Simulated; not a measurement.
Z-matrix (Å, degrees):
```
C
S 1 1.800
H 1 1.090 2 107.5
H 1 1.090 2 110.5 3 -119.2
H 1 1.090 2 109.4 3 119.0
C 2 1.846 1 100.7 3 167.0
Al 2 2.427 1 100.9 3 113.4
H 6 1.089 2 107.2 1 146.7
H 6 1.088 2 109.1 1 27.5
H 7 1.585 2 112.5 1 -156.5
H 7 1.588 2 107.1 1 -17.0
```

Charge 0, multiplicity 1. The bonds changed during the relaxation, so this is another structure than the one it started from.

(1) List the CAM-B3LYP/def2-TZVPP orbital energies in eV. (An estimate is asked.)

Results:

(1) The calculation gave: Occupied: -2420.57, -1525.64, -279.88, -278.95, -218.55, -163.15, -163.05, -162.94, -113.70, -74.42, -74.26, -74.24, -24.67, -21.46, -18.49, -14.61, -14.33, -13.77, -12.84, -11.93, -11.02, -9.86, -9.48, -8.08. Lowest empty: 0.73, 1.34, 1.75, 2.19, 2.71, 3.04, 3.37, 3.55.
